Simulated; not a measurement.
Results of a calculation; reference values are marked as such.
Correlation energies from several functionals, in hartree. Species: He+ 1s1; Br2+ [Ar] 3d10 4s2 4p3; Ne3+ [He] 2s2 2p3; No [Rn] 5f14 7s2. Code: a radial shooting solver on a logarithmic mesh with Libxc functionals. Model: non-relativistic Kohn-Sham, LDA (Slater exchange, Perdew-Wang correlation), spin-polarised, spherical densities, point nucleus. Every spin shell is full or empty, so the densities are truly spherical. Functionals are evaluated on that one density, not self-consistently.

functional         He+     Br2+      Ne3+       No
PW92         -0.029195  -3.0373  -0.50977  -10.973
VWN5         -0.029137  -3.0519  -0.51271  -11.016
PZ           -0.029318  -3.0313  -0.50084  -10.987
PBE         -0.0060890  -1.6080  -0.19873  -6.6134
PBEsol      -0.0083597  -1.8420  -0.24085  -7.3617
P86          0.0022520  -1.8298  -0.22179  -7.4041
PW91        -0.0072093  -1.7499  -0.22488  -7.0710
OP (B88)             0  -1.5435  -0.22958  -5.5659
TPSS                 0  -1.6111  -0.20420  -6.6107
r2SCAN               0  -1.6282  -0.20260  -6.6972
Tao-Mo               0  -1.5366  -0.17219  -6.4948

Run times: 4 timed runs behind this needed 0.09 to 0.5 s of wall time each, on one thread (processor not recorded).
